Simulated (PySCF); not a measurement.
## Computed properties of C3H7BFN, SMILES C=CB(F)NC

C3H7BFN, SMILES B(NC)(C=C)F. Geometry: ωB97X-D3(BJ)/def2-SVP. The structure was generated by enumeration, and PubChem lists no compound with its InChIKey, so it may never have been made. The values are those of a single conformer. All values are computed for the isolated molecule unless a solvent is named; none is compared with measurement here.

**Structure.** The optimised structure has Cs symmetry. All 33 harmonic modes at ωB97X-D3(BJ)/def2-SVP (PySCF) are real, so it is a minimum. With heavy atoms numbered as in [CH2:1]=[CH:2][B:3]([F:4])[NH:5][CH3:6], the shortest bond between them is C1–C2 at 1.339 Å and the longest C2–B3 at 1.569 Å.

**Vibrations.** The strongest infrared lines (harmonic, unscaled, degenerate partners summed) lie at 1584 cm⁻¹ (334 km/mol, N 38 %, H 32 %, B 26 %), 1384 cm⁻¹ (115 km/mol, B 44 %, H 42 %), 1242 cm⁻¹ (112 km/mol, H 53 %, B 20 %, C 14 %, N 11 %). The softest mode is at 78 cm⁻¹ and the zero-point energy is 66.5 kcal/mol.

**Electronic structure.** HF/def2-TZVP (PySCF) places the frontier levels at -9.97 and 3.07 eV, a gap of 13.04 eV, and gives a dipole moment of 2.01 D and a mean polarisability of 56.9 bohr³. PBE/def2-TZVP (PySCF) at the same geometry gives -6.07 and -1.56 eV, so its gap is 8.53 eV narrower. An orbital gap is neither the optical nor the fundamental gap.

**Excitations.** TDA-M06-2X/def2-SVPD (PySCF) has S1 at 6.67 eV (186 nm, f = 0.001, dark); the most intense of the 10 singlets computed lies at 6.83 eV (f = 0.70). T1 (TDA) is at 4.31 eV, 2.36 eV under S1. TDA-PBE/def2-SVPD (PySCF) puts S1 at 5.44 eV. No vertical singlet excitation falls in the visible range (under 3.1 eV).

**NMR.** GIAO shifts at KT2/pcSseg-1 (PySCF) (non-relativistic, atoms alike by connectivity averaged): ¹³C from 31.6 to 134.4 ppm against TMS; ¹H from 2.9 to 6.4 ppm against TMS; ¹⁹F at -177.6 ppm against CFCl3; ¹¹B at 13.3 ppm against BF3.
